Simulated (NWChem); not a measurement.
|  | SMILES | formula | geometry optimised at |
|---|---|---|---|
| A | C#C[Si@@H](F)[SiH3] | C2H5FSi2 | PBE0/def2-SVP |
| B | S[SiH](S)S | SiH4S3 | PBE-D3(BJ)/def2-SVP |
| C | NC[Si](F)(F)F | CH4F3NSi | PBE0/def2-SVP |
| D | N[Si@@H](O)[SiH2]F | Si2NH6OF | PBE0/def2-SVP |

Problem. Rank by dipole moment, lowest first, as NWChem gives it at PBE/6-31G*. Flexible species stand in one conformer each, which need not be the lowest.

Solution. C (1.27 D), A (1.63 D), D (1.97 D), B (2.47 D)
